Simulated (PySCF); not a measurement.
Isomers of C4H11NSi. Theory: TDDFT wB97X-D/def2-SVPD, vertical, gas phase, core orbitals frozen in the response in PySCF. Geometries: PBE0-D3(BJ)/def2-SVP; one conformer of each isolated species. Triplets are in the Tamm–Dancoff approximation.

A. `CN[C@@H]1CC[SiH2]1`
B. `C=CCN(C)[SiH3]`
C. `[SiH3]N1CCCC1`
D. `N[SiH2]C1CCC1`

Lowest singlet levels (six at most, fewer where fewer were computed) with oscillator strengths:

1. 5.76 eV (f 0.008); 6.56 eV (f 0.015); 6.60 eV (f 0.022); 6.87 eV (f 0.028); 7.05 eV (f 0.039); 7.34 eV (f 0.002); T1 5.64 eV
2. 6.53 eV (f 0.020); 7.58 eV (f 0.022); 7.79 eV (f 0.004); 7.98 eV (f 0.011); 8.09 eV (f 0.030); 8.31 eV (f 0.012); T1 6.27 eV
3. 6.04 eV (f 0.018); 6.46 eV (f 0.036); 7.01 eV (f 0.004); 7.16 eV (f 0.002); 7.23 eV (f 0.013); 7.36 eV (f 0.030); T1 5.84 eV
4. 5.84 eV (f 0.006); 6.15 eV (f 0.010); 6.83 eV (f 0.019); 6.90 eV (f 0.045); 7.13 eV (f 0.067); 7.32 eV (f 0.124); T1 4.50 eV

Problem. Match each spectrum to its molecule.

Solution. 1 = C, 2 = D, 3 = A, 4 = B.
- A: S1 at 6.04 eV, HOMO→LUMO (74%), HOMO→LUMO+1 (15%); Löwdin shares by element: HOMO nitrogen 50%, carbon 22% or more, silicon 6% (atoms not listed hold the other 22%); LUMO silicon 30%, carbon 20% or more, hydrogen 11% or more (atoms not listed hold the other 40%); HOMO -8.19 and LUMO 2.10 eV.
- B: S1 at 5.84 eV, HOMO→LUMO (92%); Löwdin shares by element: HOMO nitrogen 53%, carbon 15% or more, silicon 8% (atoms not listed hold the other 24%); LUMO carbon 48% or more, silicon 17% (atoms not listed hold the other 35%); HOMO -8.31 and LUMO 1.97 eV.
- C: S1 at 5.76 eV, HOMO→LUMO (82%); Löwdin shares by element: HOMO nitrogen 52%, carbon 18% or more, silicon 7% (atoms not listed hold the other 23%); LUMO silicon 30%, carbon 21% or more (atoms not listed hold the other 49%); HOMO -8.00 and LUMO 2.14 eV.
- D: S1 at 6.53 eV, HOMO→LUMO (87%); Löwdin shares by element: HOMO nitrogen 46%, silicon 15%, hydrogen 11% or more, carbon 9% or more (atoms not listed hold the other 18%); LUMO silicon 33%, hydrogen 26% or more, nitrogen 13% (atoms not listed hold the other 28%); HOMO -9.14 and LUMO 2.06 eV.
B and C have S1 within 0.09 eV of each other; their strongest listed levels stand at 7.32 eV (f 0.124) and 7.05 eV (f 0.039).

Timing: 4 timed runs behind this (TDDFT wB97X-D/def2-SVPD; inputs of 17 atoms) took 93 s to 2.8 min of wall time each, on one thread of AMD EPYC or Intel Xeon at 2.5 GHz (where recorded). Some hosts were shared with other jobs, which can slow a run.
